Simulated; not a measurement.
Reactions of CH4BBrOS (`COB(S)Br`).

Gas-phase electronic energies from the program, PBE0-D4/def2-TZVP geometries. CCSD(T)/CBS adds triple-zeta CCSD(T) − MP2 to the extrapolated MP2 energy (def2 sets, frozen cores). This one scheme is used for every species, atoms too. Functionals use def2-TZVPP. Open shells (•) are unrestricted, without spin–orbit coupling. Spin–orbit coupling would lower the free atoms: a little for B, C, O, S; clearly for Br. Bonds to Br are less sure, by a few kJ/mol each and by 10 to 20 or more in all where they break to atoms, as the def2 sets lack core-valence functions. Scalar relativity is left out up to krypton. Each species was taken in one conformer, which may not be the lowest.

```json
{"reaction": "`COB(S)Br` + CH₃OH → `COB(S)OC` + HBr", "ωB97M-V (kJ/mol)": "-54", "ωB97X-V (kJ/mol)": "-53", "MP2/CBS(def2) (kJ/mol)": "-41", "PBE0-D4 (kJ/mol)": "-47", "CCSD(T)/CBS(def2) (kJ/mol)": "-48"}
{"reaction": "`COB(S)Br` + HCl → `COB(S)Cl` + HBr", "ωB97M-V (kJ/mol)": "-12", "ωB97X-V (kJ/mol)": "-12", "MP2/CBS(def2) (kJ/mol)": "-5", "PBE0-D4 (kJ/mol)": "-11", "CCSD(T)/CBS(def2) (kJ/mol)": "-7"}
{"reaction": "`COB(S)Br` → `CO[B]S`• + Br•", "ωB97M-V (kJ/mol)": "447", "ωB97X-V (kJ/mol)": "445", "MP2/CBS(def2) (kJ/mol)": "478", "PBE0-D4 (kJ/mol)": "439", "CCSD(T)/CBS(def2) (kJ/mol)": "455"}
{"reaction": "`COB(S)Br` + NH₃ → `COB(N)Br` + H₂S", "ωB97M-V (kJ/mol)": "-49", "ωB97X-V (kJ/mol)": "-47", "MP2/CBS(def2) (kJ/mol)": "-39", "PBE0-D4 (kJ/mol)": "-43", "CCSD(T)/CBS(def2) (kJ/mol)": "-43"}
{"reaction": "`COB(S)Br` + CH₃OH → `COB(Br)OC` + H₂S", "ωB97M-V (kJ/mol)": "-70", "ωB97X-V (kJ/mol)": "-69", "MP2/CBS(def2) (kJ/mol)": "-61", "PBE0-D4 (kJ/mol)": "-61", "CCSD(T)/CBS(def2) (kJ/mol)": "-66"}
{"reaction": "`COB(S)Br` + CH₄ → `CB(S)Br` + CH₃OH", "ωB97M-V (kJ/mol)": "123", "ωB97X-V (kJ/mol)": "123", "MP2/CBS(def2) (kJ/mol)": "122", "PBE0-D4 (kJ/mol)": "118", "CCSD(T)/CBS(def2) (kJ/mol)": "121"}
{"reaction": "`COB(S)Br` + HCl → `SB(Cl)Br` + CH₃OH", "ωB97M-V (kJ/mol)": "53", "ωB97X-V (kJ/mol)": "53", "MP2/CBS(def2) (kJ/mol)": "47", "PBE0-D4 (kJ/mol)": "47", "CCSD(T)/CBS(def2) (kJ/mol)": "52"}
{"reaction": "`COB(S)Br` + CH₄ → `COB(C)Br` + H₂S", "ωB97M-V (kJ/mol)": "53", "ωB97X-V (kJ/mol)": "54", "MP2/CBS(def2) (kJ/mol)": "60", "PBE0-D4 (kJ/mol)": "57", "CCSD(T)/CBS(def2) (kJ/mol)": "55"}
{"reaction": "`COB(S)Br` + H–F → `COB(F)S` + HBr", "ωB97M-V (kJ/mol)": "-65", "ωB97X-V (kJ/mol)": "-66", "MP2/CBS(def2) (kJ/mol)": "-41", "PBE0-D4 (kJ/mol)": "-57", "CCSD(T)/CBS(def2) (kJ/mol)": "-53"}
{"reaction": "`COB(S)Br` → B• + Br• + C• + 4 H• + O• + S•", "ωB97M-V (kJ/mol)": "3374", "ωB97X-V (kJ/mol)": "3366", "MP2/CBS(def2) (kJ/mol)": "3448", "PBE0-D4 (kJ/mol)": "3380", "CCSD(T)/CBS(def2) (kJ/mol)": "3360"}
```

Largest T1 diagnostic: 0.015, for `CO[B]S`•.

Wall times of runs on species here (2 to 13 atoms): B97M-V/def2-TZVPP single point (12 runs), 0.45 to 19 s each on 2 to 4 threads, plus one NVIDIA H100 GPU for one of the runs; CCSD(T)/def2-TZVPP single point (17 runs), 0.25 s to 7.8 min each on 2 to 4 threads, plus one NVIDIA H100 GPU for 7 of the runs; wB97M-V/def2-TZVPP single point (17 runs), 0.55 to 22 s each on 2 to 4 threads, plus one NVIDIA H100 GPU for 2 of the runs; PBE0-D4/def2-TZVP relaxation (17 runs), 0.6 s to 1.8 min each on 2 to 4 threads, plus one NVIDIA H100 GPU for 6 of the runs. The processor was AMD EPYC 7R13 (where recorded). Some hosts and some GPUs were shared, and the program was a development build.
